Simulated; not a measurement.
Consider the ligand exchange at a Zn–Se bond: `O=C[Se][Zn][Cl]` + CH₃SH → `C[S][Zn][Cl]` + `O=C[SeH]`.

Computed with an electronic-structure code on PBE0-D4/def2-TZVP structures; ΔE is electronic, products minus reactants. CCSD(T)/CBS is the MP2 limit (def2-TZVPP, def2-QZVPP) plus CCSD(T) − MP2 in def2-TZVPP, frozen cores. This one scheme is used for every species. DFT in def2-TZVPP. For Se outer-core shells are correlated without core-valence functions, which leaves a few kJ/mol of doubt a bond. Scalar relativity is left out up to krypton. One conformer a species, not always the lowest. Close contacts that the SMILES don't draw, and that count in the energies: Zn···O 2.19 Å in `O=C[Se][Zn][Cl]`.

CCSD(T)/CBS gives +55.6 kJ/mol.

Question: Another level gave +46.7 kJ/mol. Which?
A. revPBE-D4/def2-TZVPP
B. r2SCANh/def2-TZVPP
C. PBE-QIDH/def2-TZVPP
D. revPBE/def2-TZVPP

Answer: B. r2SCANh 46.7, revPBE 29.3, revPBE-D4 34.0, PBE-QIDH 53.6 kJ/mol.

Largest T1 diagnostic among the species: 0.016.

From PBE to PBE0 (25 % exact exchange), in def2-TZVPP and without D4, ΔE moves by +9.8 kJ/mol. In def2-TZVPP, CCSD(T) changes the Hartree–Fock value by −5.2 kJ/mol (the triples alone add +0.5 kJ/mol) and MP2 changes it by −8.8 kJ/mol.

CCSD(T)/CBS has its own doubt, a few kJ/mol and more with outer-core shells, so smaller differences from it don't rank the levels.

Wall-clock times of runs on species here (5 to 7 atoms): revPBE-D4/def2-TZVPP single point (4 runs), 0.3 to 2.8 s each; PBE0-D4/def2-TZVP vibrational analysis (4 runs), 7.5 s to 2.6 min each. They ran on 2 to 4 threads of various Arm Neoverse and Intel Xeon processors. The hosts were shared, so the times are rough. The program was a development build.
